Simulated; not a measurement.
All-electron atom: the mendelevium ion Md58+ in [Kr] 4d7.

Method: non-relativistic Kohn-Sham, TPSS, spin-polarised, spherical densities, point nucleus; open shells are filled with parallel spins first (spin-orbit coupling, left out, can overturn this in heavy ions); meta-GGA in the generalised Kohn-Sham scheme; relativity is left out, which matters for an element this heavy; computed with a radial shooting solver on a logarithmic mesh with Libxc functionals.

Energy parts (eV):
| part | energy |
|---|---|
| total | -801556.18 |
| kinetic | 801486.12 |
| electron-nucleus | -1750108.99 |
| Hartree | 157255.82 |
| exchange-correlation | -10189.12 |

Orbitals (lengths in bohr, moments of r in powers of bohr):
| orbital | occ. | eigenvalue (eV) | <1/r> |
|---|---|---|---|
| 1s up | 1 | -125160.2 | 100.5 |
| 1s down | 1 | -125160.2 | 100.5 |
| 2s up | 1 | -24714.63 | 23.93 |
| 2s down | 1 | -24709.00 | 23.93 |
| 2p up | 3 | -24077.45 | 23.97 |
| 2p down | 3 | -24073.26 | 23.97 |
| 3s up | 1 | -8642.615 | 9.653 |
| 3s down | 1 | -8640.596 | 9.658 |
| 3p up | 3 | -8338.300 | 9.611 |
| 3p down | 3 | -8336.061 | 9.614 |
| 3d up | 5 | -7780.354 | 9.540 |
| 3d down | 5 | -7776.054 | 9.539 |
| 4s up | 1 | -4136.932 | 4.880 |
| 4s down | 1 | -4126.173 | 4.871 |
| 4p up | 3 | -3993.537 | 4.829 |
| 4p down | 3 | -3982.449 | 4.821 |
| 4d up | 5 | -3737.426 | 4.733 |
| 4d down | 2 | -3725.750 | 4.729 |

The highest occupied level is 4d down at -3725.7 eV. For comparison, the ionisation energy in NIST's Atomic Spectra Database is 3762 eV (theoretical). In exact Kohn-Sham theory the highest level is minus the ionisation energy, but local and semilocal functionals leave it too shallow, through self-interaction and a potential that decays too fast; potentials with the right tail come closer. The electron density at the nucleus is 7.464e+05 e/bohr^3. Summed over all electrons, <r^2> = 1.795 bohr^2, which gives a Langevin (diamagnetic) susceptibility term of -1.42 x 10^-6 cm^3/mol. The spin density at the nucleus is -6.25 e/bohr^3 (1s -0.13, 2s -9.66, 3s -8.96, 4s 12.50).

The calculation behind this took 0.13 s on one thread (processor not recorded).
